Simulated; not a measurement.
Compare A (`C/C=N\[SiH3]`) with its isomer B (`C/N=C\[SiH3]`).

Computed with an electronic-structure code on PBE0-D4/def2-TZVP structures; ΔE is electronic, products minus reactants. CCSD(T)/CBS is the MP2 limit (def2-TZVPP, def2-QZVPP) plus CCSD(T) − MP2 in def2-TZVPP, frozen cores. Double bonds are as drawn, so ΔE can hold a change between cis and trans. DFT in def2-TZVPP.

Q: Which is lower in electronic energy at CCSD(T)/CBS, and by how much? (Estimate.)

A: The calculation gave: A, by 86.0 kJ/mol.

Q: Give E(B) − E(A) in kJ/mol with BLYP-D4, B2PLYP, MP2/def2-TZVPP, r2SCAN-D4, CCSD(T)/def2-TZVPP, HF/def2-TZVPP, CCSD/def2-TZVPP. (An estimate is asked.)

A: The calculation gave: BLYP-D4 82.6, B2PLYP 89.1, MP2/def2-TZVPP 90.2, r2SCAN-D4 86.8, CCSD(T)/def2-TZVPP 84.1, HF/def2-TZVPP 100.2, CCSD/def2-TZVPP 86.6. None reverses the order clearly.

Q: Does the order hold for the free energy at 298.15 K (harmonic terms from PBE0-D4)? (An estimate is asked.)

A: The calculation gave: Yes: G(B) − G(A) = +85.9 kJ/mol.

Largest T1 diagnostic: 0.013.

At CCSD(T), def2-SVP lies −11.3 kJ/mol from the extrapolated value and def2-TZVPP −1.9 kJ/mol. From BLYP to BHLYP (50 % exact exchange), in def2-TZVPP and without D4, E(B) − E(A) moves by +10.7 kJ/mol.

Wall times of runs on species here (11 atoms): BLYP-D4/def2-TZVPP single point (2 runs), 2.6 to 3 s each; CCSD(T)/def2-TZVPP single point (2 runs), 3.3 to 8.3 min each. They ran on 2 threads of Arm Neoverse V1 or Intel Xeon at 2.8 GHz. The hosts were shared with other jobs. The program was a development build.
